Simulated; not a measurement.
Reaction (ligand exchange at the Al–O bond): `N=C=C[O][AlH2]` + `[SiH3]N[SiH3]` → `[AlH2][N]([SiH3])[SiH3]` + `N=C=CO`

Gas-phase electronic energies from the program, PBE0-D4/def2-TZVP geometries. CCSD(T)/CBS adds triple-zeta CCSD(T) − MP2 to the extrapolated MP2 energy (def2 sets, frozen cores). This one scheme is used for every species. Functionals use def2-TZVPP. HSE06 is defined as in plane-wave codes. Each species was taken in one conformer, which may not be the lowest.

CCSD(T)/CBS gives +0.36 eV.

Q: Another level gave +0.33 eV. Which?
A. SCS-MP2/def2-TZVPP
B. HSE06-D4/def2-TZVPP
C. HF/def2-TZVPP
D. BLYP/def2-TZVPP

A: B. HSE06-D4 0.33, SCS-MP2/def2-TZVPP 0.40, BLYP 0.50, HF/def2-TZVPP 0.55 eV.

Largest T1 diagnostic among the species: 0.015.

The D4 term adds −0.07 eV with B3LYP and −0.04 eV with PBE0; it sums over pairs of atoms, weighted by their polarisabilities, and B3LYP, whose exchange is more repulsive, gets the larger term. Leaving LDA and LC-ωPBE aside and taking each functional with its dispersion term where it has one, the values, not all of them listed here, spread over 0.14 eV, from revPBE-D4 to CAM-B3LYP-D4. LDA lies −0.04 eV from PBE without D4.

B3LYP here is the variant with VWN-RPA as its local correlation; programs differ in this.

CCSD(T)/CBS has its own doubt, a few kJ/mol and more with outer-core shells, so smaller differences from it don't rank the levels.

Wall-clock times of runs on species here (7 to 12 atoms): revPBE-D4/def2-TZVPP single point (4 runs), 1.6 to 3.1 s each; PBE0-D4/def2-TZVP vibrational analysis (4 runs), 86 s to 2.8 min each. They ran on 2 to 4 threads of various Arm Neoverse and Intel Xeon processors (where recorded). Some hosts were shared with other jobs. The program was a development build.
